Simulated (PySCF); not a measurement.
Compound: C6H6O3.
Atom-mapped SMILES: `[CH3:1][O:2][C:3](=[O:4])[c:5]1[cH:6][cH:7][cH:8][o:9]1` (hydrogens: H10, H11, H12 on C1; H13 on C6; H14 on C7; H15 on C8)

Torsions of this conformer, `[CH3:1][O:2][C:3](=[O:4])[c:5]1[cH:6][cH:7][cH:8][o:9]1`: C1–O2–C3–O4 0°, O2–C3–C5–C6 180°.

The closed-shell ground state was solved at several levels (PySCF, density fitting, gas phase, non-relativistic). Geometry: PBE0-D3(BJ)/def2-TZVP, one conformer, isolated molecule.

| level | basis functions | total energy (Eh) | HOMO (eV) | LUMO (eV) | gap (eV) | dipole (D) |
| --- | --- | --- | --- | --- | --- | --- |
| B97-2/pcSseg-2 | 408 | -457.9166 | -6.85 | -1.28 | 5.57 | 1.88 |
| wB97X-D/pcSseg-2 | 408 | -457.9262 | -8.87 | 0.52 | 9.39 | 1.84 |
| PBE0/pcSseg-2 | 408 | -457.5704 | -7.11 | -1.24 | 5.87 | 1.88 |

(1) Estimate the row for KT3/pcSseg-2, a basis of 408 functions; the other rows only guide the guess.

(2) Over all these levels, which gives the widest orbital gap and which the narrowest?

(3) In the pcSseg-2 basis, how does the gap go with the fixed share of exact exchange?

(4) How far do the dipole and the HOMO energy spread over the levels?

## Answers

(1) Total energy -464.8543 Eh, HOMO -6.06 eV, LUMO -2.07 eV, gap 3.99 eV, dipole 1.85 D.

(2) wB97X-D/pcSseg-2 (range-separated hybrid) has the widest, 9.39 eV, and KT3/pcSseg-2 (GGA) the narrowest, 3.99 eV. From the narrowest to the widest the HOMO moves by -2.81 eV and the LUMO by +2.59 eV.

(3) KT3 (0 %) 3.99 eV; B97-2 (21 %) 5.57 eV; PBE0 (25 %) 5.87 eV. Each rise in the share widens the gap here.

(4) The dipole runs from 1.84 to 1.88 D (mean 1.86 D) and the HOMO from -8.87 to -6.06 eV.

wB97X-D is run here without its empirical dispersion term; that term would change no orbital, density or response property at a fixed geometry.

Wall time of the runs with 15 atoms in the input: B97-2/pcSseg-2 NMR shielding, 2.5 min; wB97X-D/pcSseg-2 NMR shielding, 3.5 min; PBE0/pcSseg-2 NMR shielding, 3.8 min; KT3/pcSseg-2 NMR shielding, 3.9 min. They ran on 2 threads of Intel Xeon at 2.5 GHz. Each time covers all that its run computed. The hosts were shared with other jobs.
